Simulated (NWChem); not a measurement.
System: C2H6Al2F4; SMILES of its parts [CH3][Al]([F])[F].[CH3][Al]([F])[F]

```xyz
14

Al     1.2610    -0.0432    -0.0760
Al    -1.2610     0.0432    -0.0760
C      0.0567     1.6588    -0.1536
H      0.9197     2.0789     0.4004
H     -0.7757     2.1362     0.4008
H      0.0705     2.0723    -1.1729
F      2.0570    -0.0698     1.3859
F      2.1534    -0.0744    -1.4791
C     -0.0567    -1.6588    -0.1536
H     -0.9197    -2.0789     0.4004
H      0.7757    -2.1362     0.4008
H     -0.0705    -2.0723    -1.1729
F     -2.0570     0.0698     1.3859
F     -2.1534     0.0744    -1.4791
```
Atoms are numbered in this order, from 1.

Computed with NWChem. Structure relaxed at the PBE0/def2-SVP level. No frequency run checked for a minimum. Vzz is the largest principal value of the second derivative of the potential at the nucleus (NWChem prints the opposite sign); η is the asymmetry. Non-relativistic.

**Question.** Estimate the computed values for B3LYP/def2-TZVP. Quantities: Vzz Al2 (a.u.); η Al2.

**Answer.** 
```yaml
Vzz Al2 (a.u.): 0.375
"η Al2": 0.82
```
